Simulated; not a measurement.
One change: `B[SiH](C)[SiH3]` becomes `B[SiH](C)S`.

PBE0-D4/def2-TZVP geometries, multiplicity 1. Each molecule was computed in one conformer, which needn't be the lowest.

| property | `B[SiH](C)[SiH3]` |
| --- | --- |
| LUMO energy (ωB97M-V/def2-TZVPP) / eV | -0.47 |
| size of the dipole moment (B3LYP/def2-TZVPP) / D | 0.99 |
| LUMO energy (PBE/def2-TZVPP) / eV | -3.28 |
| LUMO energy (PBE0/def2-TZVPP) / eV | -2.35 |
| HOMO energy (PBE/def2-TZVPP) / eV | -6.55 |
| HOMO energy (B3LYP/def2-TZVPP) / eV | -7.43 |

Give the same properties after the change, and the shifts. (Estimate.)

The calculation gave: 
```tsv
property	`B[SiH](C)S`	shift
LUMO energy (ωB97M-V/def2-TZVPP) / eV	-0.54	-0.07
size of the dipole moment (B3LYP/def2-TZVPP) / D	1.58	0.59
LUMO energy (PBE/def2-TZVPP) / eV	-3.50	-0.22
LUMO energy (PBE0/def2-TZVPP) / eV	-2.49	-0.14
HOMO energy (PBE/def2-TZVPP) / eV	-6.02	0.53
HOMO energy (B3LYP/def2-TZVPP) / eV	-6.98	0.45
```

With PBE0 the HOMO rises by 0.38 eV and the LUMO falls by 0.14 eV, so the gap narrows by about 0.52 eV. PBE moves the HOMO by 0.53 eV and ωB97M-V by 0.20 eV. The zero-point energy changes by -40.0 kJ/mol with -6 modes. Dipoles are sizes alone; their direction can turn.

B3LYP here is the variant with VWN-RPA as its local correlation; programs differ in this.

Wall times of runs on species here (11 to 13 atoms): PBE0-D4/def2-TZVPP single point (2 runs), 3.3 to 8.5 s each; PBE0-D4/def2-TZVP vibrational analysis (2 runs), 2.6 to 5.8 min each. They ran on 2 to 4 threads of Arm Neoverse N1 or Arm Neoverse V1. The hosts were shared, so the times are rough. The program was a development build.
